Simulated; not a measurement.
A set of 12 reactions (ligand exchange), with CCSD(T)/CBS values in kJ/mol:

| reaction | ΔE |
| --- | --- |
| `OBSCO` + CH₃SH → `CSBO` + `OCS` | 11.3 |
| `CB(F)[SiH2][AlH2]` + `CNC` → `C[N](C)[AlH2]` + `CB(F)[SiH3]` | -84.2 |
| `CN[Si](N)(F)F` + NH₃ → `N[Si](N)(F)F` + CH₃NH₂ | 2.8 |
| `SB(S)Cl` + CH₃OH → `COB(S)Cl` + H₂S | -63.4 |
| `N[SiH2][Ga]([F])[SiH3]` + `N[SiH](F)S` → `N[SiH2]S[SiH](N)F` + `[F][GaH][SiH3]` | -66.6 |
| `CO[SiH](Cl)Cl` + CH₃OH → `CO[SiH](Cl)OC` + HCl | -5.7 |
| `F[C](F)(F)[Sn]([Cl])([Cl])[Cl]` + HBr → `[Cl][Sn]([Cl])([Cl])[Br]` + `FC(F)F` | -156.1 |
| `BNCC=C` + `OC[AsH2]` → `B[AsH]CO` + `C=CCN` | 135.4 |
| `B[SiH2]BO` + HCl → `BCl` + `OB[SiH3]` | -111.7 |
| `OB(Cl)O[SiH3]` + NH₃ → `NB(O)Cl` + `O[SiH3]` | 21.5 |
| `OBC=S` + `C=C(N)S` → `C=C(N)SBO` + `C=S` | -78.2 |
| `C[SiH2]S[SiH3]` + `OB(O)[TeH]` → `C[SiH2][Te]B(O)O` + `[SiH3]S` | -4.6 |

Computed with an electronic-structure code on PBE0-D4/def2-TZVP structures; ΔE is electronic, products minus reactants. CCSD(T)/CBS is the MP2 limit (def2-TZVPP, def2-QZVPP) plus CCSD(T) − MP2 in def2-TZVPP, frozen cores. This one scheme is used for every species. Functionals use def2-TZVPP. B3LYP here is the variant with VWN-RPA as its local correlation; programs differ in this. Elements past krypton have def2 core potentials. For As, Br, Ga, Sn, Te outer-core shells are correlated without core-valence functions, which leaves a few kJ/mol of doubt a bond. Scalar relativity is left out up to krypton. One conformer a species, not always the lowest.

Question: Give the mean, mean absolute and largest difference (level minus CCSD(T)/CBS, kJ/mol) for: PBE-D4, B3LYP-D4, ωB97X-V, ωB97M-V, B2PLYP, PBE, r2SCAN, SCS-MP2/def2-TZVPP, CCSD/def2-TZVPP, HF/def2-QZVPP, MP2/def2-QZVPP, SCS-MP2/def2-QZVPP, HF/CBS(def2), MP2/CBS(def2). (An estimate is asked.)

Answer: the program gave:
```json
{"level": "PBE-D4", "mean": "6.0", "mean absolute": "7.6", "largest": "20.3"}
{"level": "B3LYP-D4", "mean": "1.8", "mean absolute": "3.2", "largest": "10.6"}
{"level": "ωB97X-V", "mean": "0.7", "mean absolute": "2.5", "largest": "8.6"}
{"level": "ωB97M-V", "mean": "0.1", "mean absolute": "3.7", "largest": "9.0"}
{"level": "B2PLYP", "mean": "0.1", "mean absolute": "3.4", "largest": "7.8"}
{"level": "PBE", "mean": "6.4", "mean absolute": "8.3", "largest": "18.8"}
{"level": "r2SCAN", "mean": "2.2", "mean absolute": "3.3", "largest": "10.0"}
{"level": "SCS-MP2/def2-TZVPP", "mean": "-2.4", "mean absolute": "3.3", "largest": "-11.0"}
{"level": "CCSD/def2-TZVPP", "mean": "-0.4", "mean absolute": "2.2", "largest": "-6.0"}
{"level": "HF/def2-QZVPP", "mean": "-4.2", "mean absolute": "8.6", "largest": "-27.0"}
{"level": "MP2/def2-QZVPP", "mean": "-3.1", "mean absolute": "3.9", "largest": "-10.4"}
{"level": "SCS-MP2/def2-QZVPP", "mean": "-2.5", "mean absolute": "3.3", "largest": "-10.6"}
{"level": "HF/CBS(def2)", "mean": "-4.2", "mean absolute": "8.7", "largest": "-27.2"}
{"level": "MP2/CBS(def2)", "mean": "-3.0", "mean absolute": "4.6", "largest": "-10.3"}
```

The largest T1 diagnostic in the set is 0.016, for `C=S` (customary mark 0.02).

CCSD(T)/CBS is a level of theory with its own doubt, and the functionals carry their triple-zeta basis error, so these figures describe this set and don't rank the functionals.

Wall times of runs on species here (2 to 13 atoms): PBE-D4/def2-TZVPP single point (45 runs), 0.2 to 23 s each on 2 to 4 threads, plus one NVIDIA H100 GPU for 5 of the runs; B3LYP-D4/def2-TZVPP single point (45 runs), 0.25 to 22 s each on 2 to 4 threads, plus one NVIDIA H100 GPU for 5 of the runs; wB97X-V/def2-TZVPP single point (45 runs), 0.45 to 24 s each on 2 to 4 threads, plus one NVIDIA H100 GPU for 5 of the runs; CCSD(T)/def2-QZVPP single point (11 runs), 0.95 to 87 s each on 2 to 4 threads, plus one NVIDIA H100 GPU for 2 of the runs; PBE0-D4/def2-TZVP relaxation (45 runs), 0.6 s to 2 min each on 2 to 4 threads, plus one NVIDIA H100 GPU for 6 of the runs; PBE0-D4/def2-TZVP vibrational analysis (36 runs), 1.5 s to 6.4 min each on 2 to 4 threads, plus one NVIDIA H100 GPU for one of the runs. They ran on various AMD EPYC, Arm Neoverse and Intel Xeon processors (where recorded). Some hosts and some GPUs were shared with other jobs. The program was a development build.
